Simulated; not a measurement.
Bk93+, 4 electrons, occupied as [He] 2s(up 1, down 0) 2p1 (not the ground configuration). All-electron calculation, scalar-relativistic Kohn-Sham, PBE, spin-polarised, spherical densities, finite nucleus; open shells are filled with parallel spins first (spin-orbit coupling, left out, can overturn this in heavy ions); Fermi nuclear charge, rms radius 5.82 fm (estimated from 0.836 A^(1/3) + 0.57 fm). Program: a radial shooting solver on a logarithmic mesh with Libxc functionals.

Normalised radial functions P(r) = r R(r), r in bohr:

```
   r/bohr * 2s up, o 2p up (the largest magnitude, 4.54, reaches the edge; | marks zero, & curves that meet)
 0.001188                             o        *
 0.001429                             |o        *
 0.001717                             |o         *
 0.002081                             |o          *
 0.002501                             |o           *
 0.003006                             | o           *
 0.003613                             | o            *
 0.004343                             |  o           *
 0.005221                             |   o          *
 0.006275                             |    o         *
 0.007604                             |      o     *
  0.00914                             |       o  *
  0.01099                             |       *  o
  0.01321                             |   *        o
  0.01587                            *|               o
  0.01908                      *      |                  o
  0.02293               *             |                     o
  0.02779         *                   |                        o
   0.0334    *                        |                         o
  0.04015  *                          |                         o
  0.04826  *                          |                        o
  0.05801     *                       |                     o
  0.06973          *                  |                o
  0.08382                *            |           o
   0.1016                     *       |      o
   0.1221                         *   |   o
   0.1467                            *| o
   0.1764                             *o
```

2s up: eigenvalue -36946 eV, 1 radial node at r = 0.0151 bohr, <r> = 0.0511 bohr, 90 % of the charge inside 0.0797 bohr. 2p up: eigenvalue -32402 eV, 0 radial nodes, <r> = 0.0477 bohr, 90 % of the charge inside 0.0777 bohr.

Timing: the calculation behind this took 0.06 s on one thread (processor not recorded).
